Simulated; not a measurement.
Reaction: HBr (bromane, SMILES Br) → Br (doublet) + H (doublet) (the Br-H bond breaks)
Each species at its own B3LYP-D3(BJ)/def2-TZVP minimum.

Total energies in hartree. Open shells are spin-unrestricted; no spin-orbit coupling. Correlated methods leave the cores frozen (noble-gas shells, and filled d and f shells in the p block). No relativity. For partners of very few electrons the exact lower level stands in for a higher one. Spin-orbit terms, left out, reach several kcal/mol for Br and I, and more for heavier atoms.

| species | HF/cc-pVTZ | CCSD(T)/cc-pVTZ | HF/cc-pVQZ | CCSD(T)/cc-pVQZ | CCSD(T)/cc-pV5Z | CCSDT(Q)/cc-pV5Z |
|---|---|---|---|---|---|---|
| 1: HBr (bromane, SMILES Br) | -2573.04826 | -2573.24727 | -2573.05155 | -2573.26943 | -2573.27605 | -2573.27683 |
| 2: Br (doublet) | -2572.44509 | -2572.60263 | -2572.44802 | -2572.62195 | -2572.62781 | -2572.62855 |
| 3: H (doublet) | -0.49981 | -0.49981 | -0.49995 | -0.49995 | -0.49999 | -0.49999 |

Question: Work out the bond dissociation energy (enthalpy at 298 K, B3LYP-D3(BJ) rigid-rotor harmonic-oscillator terms) in kcal/mol: take Hartree-Fock from cc-pVQZ, extrapolate the CCSD(T) correlation energy as X^-3 (X = 3, 4), and add CCSDT(Q) - CCSD(T) in cc-pV5Z. The further terms named in the bracket sum to -0.00455 hartree. 1 hartree = 627.51 kcal/mol.

Answer: 
Species 1: correlation (64·(-0.21788) - 27·(-0.19901))/37 = -0.23165; step -0.00078; E1 = -2573.05155 + (-0.23165) + (-0.00078) = -2573.28398
Species 2: correlation (64·(-0.17393) - 27·(-0.15754))/37 = -0.18589; step -0.00074; E2 = -2572.44802 + (-0.18589) + (-0.00074) = -2572.63465
Species 3: correlation (64·(0.00000) - 27·(0.00000))/37 = 0.00000; step +0.00000; E3 = -0.49995 + (0.00000) + (+0.00000) = -0.49995
-1·E1 +1·E2 +1·E3 -0.00455 = 0.14483 hartree = 90.9 kcal/mol. From measured enthalpies of formation at 298 K: 87.4 kcal/mol (Active Thermochemical Tables 1.112 (ions: stationary electron), as tabulated in the package chemicals). The calculations leave out spin-orbit terms. The composite differs from it by +3.5 kcal/mol; core, relativistic and spin-orbit terms are not in it. The gap is about the size of the spin-orbit lowering of the free Br atom, which closed-shell HBr lacks to first order; leaving it out makes the bond come out too strong.
